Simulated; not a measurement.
Program: an electronic-structure code. Geometries: PBE0-D4/def2-TZVP. ΔE: electronic, gas phase. CBS: MP2 limit from def2 TZ/QZ plus the TZ coupled-cluster correction, frozen cores. This one scheme is used for every species. Functionals use def2-TZVPP. HSE06 is defined as in plane-wave codes. One conformer a species, not always the lowest.

Consider the ligand exchange at a B–O bond: `COB(N)O` + NH₃ → `NB(N)O` + CH₃OH.

```tsv
level	ΔE (eV)
LDA (SPW92)	0.45
B97M-V	0.51
HSE06-D4	0.42
PBE	0.41
BLYP	0.42
r2SCAN	0.46
BHLYP	0.43
MP2/def2-QZVPP	0.45
```

What does CCSD(T)/CBS give? (An estimate is asked.)

The program gave: +0.45 eV. The listed levels differ from it by 0.00, 0.06, -0.03, -0.04, -0.03, 0.01, -0.02, 0.00 eV.

Largest T1 diagnostic among the species: 0.011.

Leaving LDA and LC-ωPBE aside and taking each functional with its dispersion term where it has one, the values spread over 0.09 eV, from HSE06-D4 to B97M-V. LDA lies +0.04 eV from PBE without D4. The D4 term adds +0.03 eV with B3LYP and +0.02 eV with PBE0; it sums over pairs of atoms, weighted by their polarisabilities, and B3LYP, whose exchange is more repulsive, gets the larger term. At CCSD(T), def2-SVP lies +0.10 eV from the extrapolated value and def2-TZVPP +0.03 eV.

B3LYP here is the variant with VWN-RPA as its local correlation; programs differ in this.

CCSD(T)/CBS has its own doubt, a few kJ/mol and more with outer-core shells, so smaller differences from it don't rank the levels.

Wall times of runs on species here (4 to 11 atoms): LC-wPBE/def2-TZVPP single point (2 runs), 0.75 to 2.1 s each on 2 to 4 threads; HSE06-D4/def2-TZVPP single point, 2.8 s on 2 threads; MP2/def2-QZVPP single point (2 runs), 20 to 24 s each on 2 to 4 threads; PBE0-D4/def2-TZVP vibrational analysis (4 runs), 7.5 s to 1.9 min each on 2 to 4 threads. The processor was AMD EPYC 7R13 (where recorded). Some hosts were shared, and the program was a development build.
